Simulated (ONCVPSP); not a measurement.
## mercury (Hg): ONCV pseudisation with PBE, fully relativistic reference atom.

ONCVPSP 4.0.1 was run on this input:

```
# ATOM AND REFERENCE CONFIGURATION
# atsym  z   nc   nv     iexc    psfile
  Hg 80.00   13    1        4      upf
#
#   n    l    f
    1    0    2.00
    2    0    2.00
    2    1    6.00
    3    0    2.00
    3    1    6.00
    3    2   10.00
    4    0    2.00
    4    1    6.00
    4    2   10.00
    4    3   14.00
    5    0    2.00
    5    1    6.00
    5    2   10.00
    6    0    2.00
#
# PSEUDOPOTENTIAL AND OPTIMIZATION
# lmax
    2
#
#   l,   rc,      ep,       ncon, nbas, qcut
    0    2.40    0.00    3    6    3.50
    1    2.30    0.07    3    7    3.20
    2    2.30    0.19    4    8    4.20
#
# LOCAL POTENTIAL
# lloc, lpopt,  rc(5),   dvloc0
    2    5    2.30    0.00
#
# VANDERBILT-KLEINMAN-BYLANDER PROJECTORs
# l, nproj, debl
    0    2    2.50
    1    2    1.30
    2    0    1.70
#
# MODEL CORE CHARGE
# icmod, fcfact, rcfact
    3    1.50    1.05
#
# LOG DERIVATIVE ANALYSIS
# epsh1, epsh2, depsh
   -2.00    5.00    0.02
#
# OUTPUT GRID
# rlmax, drl
    6.00    0.01
#
# TEST CONFIGURATIONS
# ncnf
    4
# nvcnf
#   n    l    f
    1
    6    0    1.00
#
    1
    6    0    1.50
#
    2
    6    0    1.00
    6    1    1.00
#
    2
    6    0    0.00
    6    1    1.00
#
```

Command:

```bash
oncvpspr.x < Hg.dat > Hg.out
```

The program printed (shortened: citation, most of the input echo, consistency checks and plot data are left out):

```
ONCVPSP  (Optimized Norm-Conservinng Vanderbilt PSeudopotential)
relativistic version 4.0.1

#   n    l    f        energy (Ha)
    1    0    2.00    -3.0519655D+03
    2    0    2.00    -5.4044498D+02
    2    1    6.00    -4.4683610D+02    -5.1842682D+02
    3    0    2.00    -1.2823320D+02
    3    1    6.00    -1.0248110D+02    -1.1833902D+02
    3    2   10.00    -8.2747640D+01    -8.6144553D+01
    4    0    2.00    -2.8193633D+01
    4    1    6.00    -2.0126082D+01    -2.3954984D+01
    4    2   10.00    -1.2497119D+01    -1.3210772D+01
    4    3   14.00    -3.4453753D+00    -3.5994418D+00
    5    0    2.00    -4.3321561D+00
    5    1    6.00    -2.2640533D+00    -2.9353555D+00
    5    2   10.00    -3.3663532D-01    -4.0405960D-01
    6    0    2.00    -2.5096782D-01

Reference configufation results
  iterations    25
  all-electron total energy (Ha)   -1.96621543D+04

Begin loop to  construct optimized pseudo wave functions
and semi-local pseudopoentials for all angular momenta

   Wellstate for l =  0  n =  8 kap= -1
     eigenvalue =   2.2490
     asymptotic potential =   2.7490
     half-point radius =  4.0850

Calculating optimized projector #   1

 for l=   0

    Fraction of norm inside rc  0.440016
    Optimizing pswf for qcut=   3.50 a_B^-1,  ecut=   6.12 Ha
    Residual kinetic energy error=  1.00D-04 Ha
 ERROR pspot:  first pseudo wave function has node,          program will stop
 ERROR pspot: try changing psp parameters for this l
```

The run stopped because the optimised pseudo-wave of the first projector has a node, so the radial equation cannot be inverted for a potential.

The run took about 0.47 s on one core of a shared server CPU.
